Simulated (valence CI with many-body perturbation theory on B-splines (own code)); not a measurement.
Mc³³⁺: magnetic and hyperfine properties of the levels

Computed by valence CI with perturbative core correlation (CI+MBPT): four valence electrons over a frozen Dirac-Fock core [Xe] 4f14 5d10, radial functions for each j: 8 s, 8 p, 9 d, 9 f, 6 g, 3 h, 2 i, with the one-electron correlation potential Σ1 (screened to all orders), the two-electron term Σ2, the three-electron term Σ3, Breit, model QED; selected single and double excitations, second order for the rest, scaled by the run's own slope (own B-spline code, finite nucleus).

No measured spectrum was set against this ion. As an estimate, large intervals hold to a few tenths of a per cent, small ones and those within an open d or f shell to about a per cent. Core correlation moves these levels by up to 15000 cm⁻¹, and in measured spectra 5 to 20 % of such shifts remained as error; rates that hang on mixing are uncertain with them. The start configuration was taken from a lighter ion of the sequence.

A/g_I is the dipole constant over the nuclear g factor μ/I (μ in nuclear magnetons, uniformly magnetised nucleus), B/Q the quadrupole constant per barn. Both hold the static response of the core; the bare values leave it out. Large factors of s and p1/2 electrons are usually good to 5 to 10 %; those of open d and f shells near neutrality can be off by tens of per cent, and small factors of p3/2, d and f electrons come from cancelling terms and can be off by a factor of two or in sign, in half-filled shells by more. B is blank for J = 1/2, where it vanishes, and for nearly pure S terms. Energies count from the lowest level. Levels with J = 0 are left out.

Levels are named by their leading jj configuration (3d3/2^4 stands for four electrons in 3d with j = 3/2), which in mixed levels can hold well under half, so a name can repeat and another be missing. Letters in brackets count levels of one name in rising energy.

```csv
Level,E (cm⁻¹),g,A/g_I (MHz),A/g_I bare,B/Q (MHz/b),B/Q bare
(5f5/2^4) J=4,0.0,0.774,8140,7020,-6650,-5030
(5f5/2^4) J=2,21348,0.855,6960,7110,5730,4440
(5f5/2^3 5f7/2) J=5 [a],68776,0.944,5230,5480,-4630,-3580
(5f5/2^3 5f7/2) J=4 [a],81750,0.956,5000,5820,-6510,-4740
(5f5/2^3 5f7/2) J=1 [a],85632,0.257,17200,13100,1360,967
(5f5/2^3 5f7/2) J=6 [a],89611,0.971,4760,5470,-136,-291
(5f5/2^3 5f7/2) J=3 [a],92953,0.958,5040,5900,-5970,-4350
(5f5/2^3 5f7/2) J=2 [a],93814,0.777,8180,7440,-3020,-2070
(5f5/2^3 5f7/2) J=7,93949,0.986,4460,5410,4860,3230
(5f5/2^3 5f7/2) J=3 [b],96274,1.067,3260,4490,6950,5150
(5f5/2^3 5f7/2) J=8,96930,0.998,4290,5380,10100,6830
(5f5/2^3 5f7/2) J=2 [b],102940,1.317,-1120,2510,-2420,-2200
(5f5/2^3 5f7/2) J=5 [b],111790,1.055,3280,4700,1550,518
(5f5/2^3 5f7/2) J=4 [b],123460,1.119,2210,4090,9880,6930
(5f5/2^3 6s) J=4,124840,0.682,-254000,-242000,1060,889
(5f5/2^3 5f7/2) J=1 [b],132270,1.496,-4070,-537,2560,1790
(5f5/2^3 6s) J=5,138140,0.951,252000,241000,740,632
(5f5/2^3 5f7/2) J=4 [c],142000,1.096,2590,4360,1790,1030
(5f5/2^3 5f7/2) J=6 [b],145880,1.055,3320,4830,9490,6440
(5f5/2^2 5f7/2^2) J=6 [a],151370,1.011,4110,4760,-1780,-1390
(5f5/2^3 5f7/2) J=5 [c],153540,1.125,2120,4400,14800,10600
(5f5/2^3 5f7/2) J=2 [c],154070,1.275,-409,2200,6700,4840
(5f5/2^3 5f7/2) J=3 [c],154180,1.156,1540,3610,1340,709
(5f5/2^3 6s) J=1,156670,0.428,-642000,-613000,-155,-137
(5f5/2^3 6s) J=2 [a],162170,1.156,620000,592000,957,689
(5f5/2^2 5f7/2^2) J=7 [a],162490,1.050,3420,4620,1110,538
(5f5/2^2 5f7/2^2) J=8 [a],168330,1.065,3160,4610,5210,3270
(5f5/2^2 5f7/2^2) J=4 [a],168990,1.003,4220,5300,-6410,-4510
(5f5/2^2 5f7/2^2) J=5 [a],171120,1.074,3060,4170,-1710,-1540
(5f5/2^2 5f7/2^2) J=2 [a],172250,0.973,4780,5410,1800,1120
(5f5/2^2 5f7/2^2) J=3 [a],173980,0.959,5050,5500,-4880,-3560
(5f5/2^3 6s) J=2 [b],174560,0.571,-407000,-389000,-1080,-828
(5f5/2^2 5f7/2^2) J=1,178360,1.014,3860,5130,-820,-685
(5f5/2^2 5f7/2^2) J=2 [b],179950,1.299,-784,1840,355,239
(5f5/2^3 6s) J=3,182700,1.045,417000,398000,744,594
(5f5/2^2 5f7/2^2) J=9,183430,1.035,3680,4820,14400,10300
(5f5/2^2 5f7/2^2) J=4 [b],184230,1.203,853,2860,2380,1340
(5f5/2^2 5f7/2^2) J=8 [b],185270,1.013,4050,4990,7490,5580
```

The calculation behind this took 7.1 min of wall time on one thread of Intel Xeon at 2.3 GHz. The host was shared with other jobs.
